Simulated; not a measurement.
The numbers below are computed, except where a source is named.
Ionisation ladder of americium, from Am LXXXIX to Am XCV. Each ion is in the ground configuration listed by NIST, and IE = E(next ion) - E(this ion), with E = 0 for the bare nucleus. Code: a radial shooting solver on a logarithmic mesh with Libxc functionals. Model: scalar-relativistic Kohn-Sham, PBEsol, spin-polarised, spherical densities, finite nucleus; open shells are filled with parallel spins first (spin-orbit coupling, left out, can overturn this in heavy ions); Fermi nuclear charge, rms radius 5.9048 fm.

| species | configuration | E (hartree) | IE, Delta-SCF (eV) | -e(HOMO) (eV) | HOMO | <r> HOMO (bohr) | IE, NIST (eV) | kind | error (eV) |
|---|---|---|---|---|---|---|---|---|---|
| Am LXXXIX | [He] 2s2 2p3 | -16326.8110 | 29768 | 29551 | 2p up | 0.0496 | 28500 | theory | +1268.3 |
| Am XC | [He] 2s2 2p2 | -15232.8450 | 30227 | 30011 | 2p up | 0.0494 | 33700 | theory | -3473.4 |
| Am XCI | [He] 2s2 2p1 | -14122.0369 | 30676 | 30465 | 2p up | 0.0492 | 34300 | theory | -3624.4 |
| Am XCII | [He] 2s2 | -12994.7276 | 35168 | 34993 | 2s | 0.0528 | 35100 | theory | +68.0 |
| Am XCIII | [He] 2s1 | -11702.3272 | 35644 | 35464 | 2s up | 0.0526 | 35549 | theory | +95.0 |
| Am XCIV | [He] | -10392.4185 | 140383 | 139650 | 1s | 0.0130 | 139770 | theory | +613.4 |
| Am XCV | 1s1 | -5233.4409 | 142409 | 141670 | 1s up | 0.0129 | 142154 | theory | +255.7 |

Reference values: NIST Atomic Spectra Database (exp. = measured, semi-emp. = semi-empirical, theory = theoretical value adopted there). Errors are taken from the NIST values before rounding. The ionisation energy per charge of the ion left behind rises most, in proportion, at Am XCIV ([He]), from 383.27 to 1493.4 eV. Open shells are spherical and high-spin; term and fine-structure splittings are not resolved. Spin-orbit splitting is averaged out at the scalar-relativistic level.

Time and hardware: 7 timed runs behind this took 0.02 to 0.07 s of wall time each (median 0.04 s), on one thread (processor not recorded).
